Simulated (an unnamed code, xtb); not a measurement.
Species: sum formula SnH3Cl (charge 0, singlet). SMILES: [Cl][SnH3]

Atoms: Cl1, Sn2, H3, H4, H5. Bonds: Cl1-Sn2, Sn2-H3, Sn2-H4, Sn2-H5.

Optimised bond lengths (Å) and angles (degrees) at several levels: GFN-FF with xtb; HF/def2-TZVP with the unnamed code; PBE0/def2-TZVP with the unnamed code; wB97X-V/def2-TZVP with the unnamed code; MP2/def2-TZVP with the unnamed code.

```json
[
 {"coordinate": "Cl1-Sn2", "GFN-FF": "2.365", "HF/def2-TZVP": "2.340", "PBE0/def2-TZVP": "2.334", "wB97X-V/def2-TZVP": "2.328", "MP2/def2-TZVP": "2.342"},
 {"coordinate": "Sn2-H3", "GFN-FF": "1.697", "HF/def2-TZVP": "1.697", "PBE0/def2-TZVP": "1.700", "wB97X-V/def2-TZVP": "1.694", "MP2/def2-TZVP": "1.703"},
 {"coordinate": "Cl1-Sn2-H3", "GFN-FF": "110.4", "HF/def2-TZVP": "106.4", "PBE0/def2-TZVP": "106.1", "wB97X-V/def2-TZVP": "106.1", "MP2/def2-TZVP": "106.3"},
 {"coordinate": "H3-Sn2-H4", "GFN-FF": "108.6", "HF/def2-TZVP": "112.4", "PBE0/def2-TZVP": "112.6", "wB97X-V/def2-TZVP": "112.6", "MP2/def2-TZVP": "112.5"}
]
```
